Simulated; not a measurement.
Values are calculated unless marked as measured or tabulated.
Neutral actinium inside a hard spherical wall (all orbitals vanish at R), configuration held at [Rn] 6d1 7s2 and not refilled when levels cross. Code: a radial shooting solver on a logarithmic mesh with Libxc functionals. Model: scalar-relativistic Kohn-Sham, r2SCAN, spin-polarised, spherical densities, finite nucleus; open shells are filled with parallel spins first (spin-orbit coupling, left out, can overturn this in heavy ions); meta-GGA in the generalised Kohn-Sham scheme; Fermi nuclear charge, rms radius 5.6697 fm. Eigenvalues in eV for spin up, with the zero of energy where the potential of the charges vanishes at infinity; a dash marks a level that is unbound or too diffuse for the functional's potential to be trusted. A positive occupied level is held by the wall or, in an anion where self-interaction has pushed it up, behind a barrier. The pressure on the wall is -dE/dV.

[
 {"R (bohr)": "free", "E (hartree)": "-25694.5416", "kinetic (hartree)": "29796.881", "e(6s)": "-41.652", "e(6p)": "-20.991", "e(7s)": "-4.213", "e(6d)": "-2.433", "e(7p, empty)": "-1.141", "e(7d, empty)": "-", "pressure (GPa)": "0"},
 {"R (bohr)": "15", "E (hartree)": "-25694.5416", "kinetic (hartree)": "29796.881", "e(6s)": "-41.648", "e(6p)": "-20.988", "e(7s)": "-4.211", "e(6d)": "-2.430", "e(7p, empty)": "-1.124", "e(7d, empty)": "1.404", "pressure (GPa)": "0.000287"},
 {"R (bohr)": "12", "E (hartree)": "-25694.5411", "kinetic (hartree)": "29796.887", "e(6s)": "-41.604", "e(6p)": "-20.945", "e(7s)": "-4.180", "e(6d)": "-2.394", "e(7p, empty)": "-1.024", "e(7d, empty)": "2.331", "pressure (GPa)": "0.00885"},
 {"R (bohr)": "10", "E (hartree)": "-25694.5376", "kinetic (hartree)": "29796.917", "e(6s)": "-41.420", "e(6p)": "-20.770", "e(7s)": "-4.047", "e(6d)": "-2.245", "e(7p, empty)": "-0.706", "e(7d, empty)": "3.733", "pressure (GPa)": "0.0885"},
 {"R (bohr)": "8", "E (hartree)": "-25694.5147", "kinetic (hartree)": "29797.066", "e(6s)": "-40.718", "e(6p)": "-20.108", "e(7s)": "-3.452", "e(6d)": "-1.659", "e(7p, empty)": "0.498", "e(7d, empty)": "7.086", "pressure (GPa)": "0.918"},
 {"R (bohr)": "7", "E (hartree)": "-25694.4729", "kinetic (hartree)": "29797.286", "e(6s)": "-39.915", "e(6p)": "-19.365", "e(7s)": "-2.606", "e(6d)": "-0.941", "e(7p, empty)": "2.074", "e(7d, empty)": "10.573", "pressure (GPa)": "3.07"},
 {"R (bohr)": "4", "E (hartree)": "-25692.9923", "kinetic (hartree)": "29803.574", "e(6s)": "-30.897", "e(6p)": "-10.924", "e(7s)": "16.723", "e(6d)": "10.647", "e(7p, empty)": "31.010", "e(7d, empty)": "55.034", "pressure (GPa)": "289"},
 {"R (bohr)": "3.5", "E (hartree)": "-25691.5159", "kinetic (hartree)": "29809.468", "e(6s)": "-25.827", "e(6p)": "-5.442", "e(7s)": "32.043", "e(6d)": "18.947", "e(7p, empty)": "51.031", "e(7d, empty)": "81.229", "pressure (GPa)": "819"},
 {"R (bohr)": "3", "E (hartree)": "-25688.1638", "kinetic (hartree)": "29821.964", "e(6s)": "-16.936", "e(6p)": "5.171", "e(7s)": "61.887", "e(6d)": "34.929", "e(7p, empty)": "87.871", "e(7d, empty)": "126.90", "pressure (GPa)": "2630"},
 {"R (bohr)": "2", "E (hartree)": "-25655.2696", "kinetic (hartree)": "29931.652", "e(6s)": "49.394", "e(6p)": "89.945", "e(7s)": "270.61", "e(6d)": "151.09", "e(7p, empty)": "326.57", "e(7d, empty)": "398.01", "pressure (GPa)": "49300"},
 {"R (bohr)": "1.5", "E (hartree)": "-25565.0600", "kinetic (hartree)": "30203.063", "e(6s)": "218.88", "e(6p)": "293.62", "e(7s)": "682.49", "e(6d)": "390.85", "e(7p, empty)": "774.04", "e(7d, empty)": "872.03", "pressure (GPa)": "360000"}
]

Run times: 11 timed runs behind this took 0.31 to 0.44 s of wall time each (median 0.35 s), on one thread (processor not recorded).
